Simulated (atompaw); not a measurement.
## Np (Z = 93): PAW (atompaw) pseudisation with PBEsol, scalar-relativistic reference atom.

neptunium (Np), PAW, made with atompaw 4.2.0.5 (PBEsol, scalar-relativistic). Core [Xe] 4f14 5d10, reference 5f5 6s2 6p6 6d0 7s2 7p0. Waves: 6s (bound): rc 1.75 bohr; 7s (bound): rc 2.20 bohr; 6p (bound): rc 2.70 bohr; 7p (bound, empty): rc 3.00 bohr; 6d (bound, empty): rc 3.00 bohr; 6d channel at 0.6 Ry: rc 3.00 bohr; 5f (bound): rc 3.00 bohr; 5f channel at 3.25 Ry: rc 3.00 bohr. Local part: bessel scheme, radius 2.30 bohr. Core correction: smooth core density matched at 1.85 bohr. Augmentation charge: besselshape compensation charge, radius 2.15 bohr; PAW radius 3.00 bohr; waves and projectors: custom rrkj gramschmidtortho.

All-electron outer shells of the reference configuration (PBEsol, scalar-relativistic, ld1.x):

```json
{"shell": "5p", "level (eV)": "-213.14", "outermost node (bohr)": "0.40", "outermost maximum (bohr)": "0.69"}
{"shell": "5d", "level (eV)": "-100.67", "outermost node (bohr)": "0.42", "outermost maximum (bohr)": "0.78"}
{"shell": "6s", "level (eV)": "-47.26", "outermost node (bohr)": "0.76", "outermost maximum (bohr)": "1.32"}
{"shell": "6p", "level (eV)": "-21.90", "outermost node (bohr)": "0.87", "outermost maximum (bohr)": "1.60"}
{"shell": "7s", "level (eV)": "-3.86", "outermost node (bohr)": "1.73", "outermost maximum (bohr)": "3.55"}
{"shell": "6d", "level (eV)": "-1.48", "outermost node (bohr)": "1.05", "outermost maximum (bohr)": "2.50"}
{"shell": "5f", "level (eV)": "-1.42", "outermost node (bohr)": "0.43", "outermost maximum (bohr)": "1.03"}
{"shell": "7p", "level (eV)": "-0.97", "outermost node (bohr)": "2.22", "outermost maximum (bohr)": "5.17"}
```

Question: Is a potential produced?

Answer: No. atompaw 4.2.0.5 stopped with "atompaw: The overlap operator has at least one negative eigenvalue!": the overlap operator built from these waves and projectors is not positive definite.

Time and hardware: the atompaw run behind this lasted 29 s of wall time on one thread (processor not recorded).
